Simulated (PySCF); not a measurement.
Order these species by their calculated properties.

All species are isolated and taken at one optimised geometry, non-relativistic unless stated; the electronic structure was computed with PySCF and density fitting.

The conformers computed, where there is a choice (atom-mapped SMILES and torsion angles):
- `[CH3:1][N:2]([CH3:3])[SiH2:4][PH:5][SiH3:6]`: C1–N2–Si4–P5 -20°, N2–Si4–P5–Si6 92°
- `[CH3:1][S:2][SiH2:3][PH:4][SiH2:5][PH2:6]`: C1–S2–Si3–P4 21°, S2–Si3–P4–Si5 -170°, Si3–P4–Si5–P6 -53°, H–P6–Si5–P4 -61°, H–P6–Si5–P4 -155°
- `[CH3:1][N:2]([CH3:3])[SiH2:4][SH:5]`: C1–N2–Si4–S5 -172°, H–S5–Si4–N2 166°
- `[CH2:1]=[C:2]([C:3](=[O:4])[OH:5])[C:6]([Cl:7])([Cl:8])[Cl:9]`: C1–C2–C3–O4 180°, C1–C2–C6–Cl7 120°, H–O5–C3–C2 180°
- `[CH3:1][C:2]([CH3:3])([CH3:4])/[CH:5]=[CH:6]/[C:7](=[O:8])[Cl:9]`: C1–C2–C5–C6 -121°, C5–C6–C7–O8 0°
- `[cH:1]1[cH:2][n+:3]([CH:4]2[CH2:5][CH2:6]2)[n:7][n:8]1[CH:9]1[CH2:10][CH2:11]1`: C2–N3–C4–C5 146°, N7–N8–C9–C10 -33°
- `[CH2:1]=[CH:2][c:3]1[p:4][cH:5][cH:6][s:7]1`: C1–C2–C3–P4 180°

The conformers of `C[C@@H]1CS[C@H](F)C1` aren't listed.

Problem. Rank by electronic spatial extent ⟨r²⟩ about the centre of nuclear charge, lowest first (B3LYP/def2-SVPD at GFN2-xTB geometries).
A. `Cc1pccnc1C#N`
B. `CN(C)[SiH2]S`
C. `C=C(C(=O)O)C(Cl)(Cl)Cl`
D. `S(C)[SiH2]P[SiH2]P`
E. `CN(C)[SiH2]P[SiH3]`

Solution. B (848 bohr²), A (1278 bohr²), E (1470 bohr²), C (1671 bohr²), D (2307 bohr²).

Problem. By how much do the two ends of that ranking differ?

Solution. By 1459 bohr², between `CS[SiH2]P[SiH2]P` and `CN(C)[SiH2]S`.

Problem. Rank by smallest rotational constant, highest first (GFN2-xTB).
A. `CC(C)(C)/C=C/C(=O)Cl`
B. `C=CC1=PC=CS1`
C. `c1c[n+](C2CC2)nn1C1CC1`
D. `ClC(Cl)(C(=C)C(=O)O)Cl`
E. `[SiH2](P)P[SiH2]SC`

Solution. B (1.128 GHz), D (0.741 GHz), C (0.636 GHz), A (0.547 GHz), E (0.472 GHz).

Problem. Rank by static isotropic polarisability, lowest first (B3LYP/def2-SVPD at GFN2-xTB geometries).
A. `S(C)[SiH2]P[SiH2]P`
B. `C=C(C(=O)O)C(Cl)(Cl)Cl`
C. `CN(C)[SiH2]S`
D. `C[C@@H]1CS[C@H](F)C1`
E. `CN(C)[SiH2]P[SiH3]`
F. `Cc1pccnc1C#N`

Solution. D (78.1 au), C (82.2 au), B (96.6 au), F (104.8 au), E (117.1 au), A (145.6 au).

Problem. Rank by HOMO–LUMO gap, highest first (B3LYP/def2-SVPD at GFN2-xTB geometries).
A. `C=C(C(=O)O)C(Cl)(Cl)Cl`
B. `CN(C)[SiH2]P[SiH3]`
C. `C[C@@H]1CS[C@H](F)C1`
D. `CN(C)[SiH2]S`
E. `Cc1pccnc1C#N`

Solution. C (6.64 eV), D (6.31 eV), B (5.94 eV), A (5.79 eV), E (4.99 eV).

Problem. Rank by dipole moment, lowest first (B3LYP/def2-SVPD at GFN2-xTB geometries).
A. `CS[SiH2]P[SiH2]P`
B. `CN(C)[SiH2]P[SiH3]`
C. `c1nc(c(pc1)C)C#N`
D. `CN(C)[SiH2]S`
E. `C(C(C(Cl)(Cl)Cl)=C)(=O)O`

Solution. B (1.04 D), D (1.55 D), A (1.99 D), E (3.36 D), C (4.54 D).

Problem. By how much do the two ends of that ranking differ?

Solution. By 3.50 D, between `Cc1pccnc1C#N` and `CN(C)[SiH2]P[SiH3]`.

Problem. Rank by lowest triplet excitation (Tamm–Dancoff), lowest first (TDA B3LYP/def2-SVPD at GFN2-xTB geometries).
A. `Cc1pccnc1C#N`
B. `CN(C)[SiH2]S`
C. `CS[SiH2]P[SiH2]P`
D. `CN(C)[SiH2]P[SiH3]`
E. `C=C(C(=O)O)C(Cl)(Cl)Cl`

Solution. A (3.27 eV), E (3.89 eV), C (4.63 eV), D (4.88 eV), B (5.18 eV).

Timing: 9 timed runs behind this (inputs of 12 to 23 atoms) took 43 s to 2.9 min of wall time each (median 76 s), on one thread of various Arm Neoverse and Intel Xeon processors (where recorded). Some hosts were shared with other jobs, which can slow a run.
